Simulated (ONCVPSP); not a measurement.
## Cutoff test, palladium (Pd), ONCV

ONCVPSP 4.0.1 input, shortened (lines: element, Z, core and valence counts, functional; n l f; lmax; l rc ep ncon nbas qcut; lloc lpopt rc5 dvloc0; l nproj debl; icmod fcfact rcfact), PBE, scalar-relativistic:

```
  Pd 46.00    6    3        4      upf
    1    0    2.00
    2    0    2.00
    2    1    6.00
    3    0    2.00
    3    1    6.00
    3    2   10.00
    4    0    2.00
    4    1    6.00
    4    2   10.00
    2
    0    1.35    0.00    4    9    8.10
    1    1.15    0.00    4    7    6.30
    2    1.15    0.00    3    7    7.80
    2    5    1.15    0.00
    0    2    1.90
    1    2    2.50
    2    0    3.80
    3    1.75    1.50
```

In the s channel the program set the typed energies aside and used -3.136, 0.250 Ha.

Q: For each optimised wave give the share of its norm inside rc, the residual kinetic energy above qcut (Ha) and the cutoffs (Ha) for errors of 10, 1, 0.1 and 0.01 mHa per electron.

A:

| wave | norm inside rc | residual KE | 10 mHa | 1 mHa | 0.1 mHa | 0.01 mHa |
| --- | --- | --- | --- | --- | --- | --- |
| 4s | 0.889 | 6.2e-05 | 21.6 | 26.9 | 31.5 | 115.3 |
| s projector 2 | 0.075 | 5.2e-05 | 19.4 | 26.1 | 31.2 | 60.9 |
| 4p | 0.654 | 1.1e-02 | 21.9 | 96.0 | 115.8 | 159.4 |
| p projector 2 | 0.075 | 2.8e-03 | 11.6 | 28.9 | 88.2 | 149.1 |
| 4d | 0.335 | 7.4e-04 | 22.8 | 29.6 | 82.2 | 160.7 |

The occupied waves need 96 Ha and 116 Ha for 1 and 0.1 mHa. 1 of 4 tests not solved or not reliable.

Time and hardware: the ONCVPSP run behind this needed 2.1 s of wall time on one thread (processor not recorded).
